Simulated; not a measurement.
## Worked example: a bond strength in CH6FNSi (SMILES CN[SiH2]F)

CH6FNSi has 10 atoms, charge 0, and is taken as a singlet. SMILES: `CN[SiH2]F`. Geometry: optimised at r2SCAN/def2-SVP. This is one conformer, not always the lowest.

```xyz
10

C    -0.8574    0.8630   -0.7097
N    -0.5109   -0.0792    0.3390
Si    1.0385   -0.7444    0.6180
F     1.4600   -1.9387   -0.4159
H    -1.3261    0.3862   -1.5911
H    -1.5453    1.6435   -0.3411
H     0.0526    1.3746   -1.0613
H    -1.3142   -0.5303    0.7680
H     1.0330   -1.3503    1.9745
H     2.0529    0.3243    0.4227
```

Wanted: the dissociation energy of the Si3–N2 bond into doublet SiH2F and doublet CH4N (shapes relaxed at r2SCAN/def2-SVP, no zero-point term). 1 Eh = 2625.50 kJ/mol = 27.2114 eV. Totals in Eh; open shells run unrestricted unless said.

| level | program | CH6FNSi | doublet SiH2F | doublet CH4N |
| --- | --- | --- | --- | --- |
| HF/def2-SVP | unnamed code | -484.019428 | -389.365449 | -94.521674 |
| PBE/def2-SVP | unnamed code | -485.257010 | -390.102407 | -94.988232 |
| r2SCAN/def2-SVP | unnamed code | -485.507140 | -390.284067 | -95.058569 |

Work out the dissociation energy at each level.


1. HF/def2-SVP: (-389.365449) + (-94.521674) − (-484.019428) = 0.132305 Eh = 347.4 kJ/mol = 3.60 eV.
2. PBE/def2-SVP: (-390.102407) + (-94.988232) − (-485.257010) = 0.166371 Eh = 436.8 kJ/mol = 4.53 eV.
3. r2SCAN/def2-SVP: (-390.284067) + (-95.058569) − (-485.507140) = 0.164504 Eh = 431.9 kJ/mol = 4.48 eV.

The levels span 347 to 437 kJ/mol; no measured value is set beside them. Hartree–Fock lacks the correlation of the bonding electrons, so it comes out low. A bond enthalpy at 298 K also holds the loss of zero-point energy and thermal terms.

Cost: 9 timed runs behind this (inputs of 4 to 10 atoms) took 0.18 to 3.9 s of wall time each (median 0.88 s), on one thread of Arm Neoverse V1. Launch command of the longest: `dft run run.yaml --threads 1 --pin off --max-ram 3480MiB --events-out events.jsonl --progress --plain --runs-dir runs`. The hosts were shared, and the program was a development build.
